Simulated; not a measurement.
Reactions of `CO[SiH2]C#N`.

Isolated molecules relaxed with PBE0-D4/def2-TZVP; ΔE leaves out vibrations. CBS: MP2 limit from def2 TZ/QZ plus the TZ coupled-cluster correction, frozen cores. This one scheme is used for every species. Functionals use def2-TZVPP. No spin–orbit coupling; open shells (•) take unrestricted orbitals. For Ge, Se outer-core shells are correlated without core-valence functions, which leaves a few kJ/mol of doubt a bond. Scalar relativity is left out up to krypton. Each species was taken in one conformer, which may not be the lowest.

```json
{"reaction": "`CO[SiH2]C#N` + NH₃ → `CO[SiH2]N` + `C#N`", "PBE0-D4 (kJ/mol)": "-17", "B2PLYP (kJ/mol)": "-18"}
{"reaction": "`CO[SiH2]C#N` + PH₃ → `CO[SiH2]P` + `C#N`", "PBE0-D4 (kJ/mol)": "18", "B2PLYP (kJ/mol)": "31"}
{"reaction": "`CO[SiH2]C#N` + `CCO` → `CCO[SiH2]OC` + `C#N`", "PBE0-D4 (kJ/mol)": "-62", "B2PLYP (kJ/mol)": "-67"}
{"reaction": "`CO[SiH2]C#N` + `[SiH3]`• → `CO[SiH]C#N`• + SiH₄", "PBE0-D4 (kJ/mol)": "0", "B2PLYP (kJ/mol)": "2"}
{"reaction": "`CO[SiH2]C#N` + `[SH][GeH3]` → `N#C[S][GeH3]` + `CO[SiH3]`", "PBE0-D4 (kJ/mol)": "68", "B2PLYP (kJ/mol)": "75"}
{"reaction": "`CO[SiH2]C#N` + H₂S → `CO[SiH2]S` + `C#N`", "PBE0-D4 (kJ/mol)": "-20", "B2PLYP (kJ/mol)": "-13"}
{"reaction": "`CO[SiH2]C#N` + `C#C` → `C#C[SiH2]C#N` + CH₃OH", "PBE0-D4 (kJ/mol)": "55", "B2PLYP (kJ/mol)": "63"}
{"reaction": "`CO[SiH2]C#N` + CH₄ → `CC#N` + `CO[SiH3]`", "PBE0-D4 (kJ/mol)": "52", "B2PLYP (kJ/mol)": "59"}
{"reaction": "`CO[SiH2]C#N` + `C[SeH]` → `CO[SiH2][Se]C` + `C#N`", "PBE0-D4 (kJ/mol)": "-28", "B2PLYP (kJ/mol)": "-17"}
{"reaction": "`CO[SiH2]C#N` + H₂Se → `CO[SiH2][SeH]` + `C#N`", "PBE0-D4 (kJ/mol)": "-21", "B2PLYP (kJ/mol)": "-14"}
```

(1) Give the CCSD(T)/CBS values in the same order. (Estimate.)

Largest T1 diagnostic: 0.019, for `CO[SiH]C#N`•.

Answers

(1) The calculation gave: -19, 25, -69, 6, 81, -16, 62, 62, -26, -20 kJ/mol.

Wall times of runs on species here (3 to 16 atoms): PBE0-D4/def2-TZVPP single point (25 runs), 0.25 to 6.5 s each on 2 to 4 threads, plus one NVIDIA H100 GPU for 2 of the runs; PBE0-D4/def2-TZVP vibrational analysis (22 runs), 1.7 s to 3.2 min each on 2 to 4 threads, plus one NVIDIA H100 GPU for 3 of the runs. They ran on various AMD EPYC, Arm Neoverse and Intel Xeon processors (where recorded). Some hosts and some GPUs were shared, so the times are rough. The program was a development build.
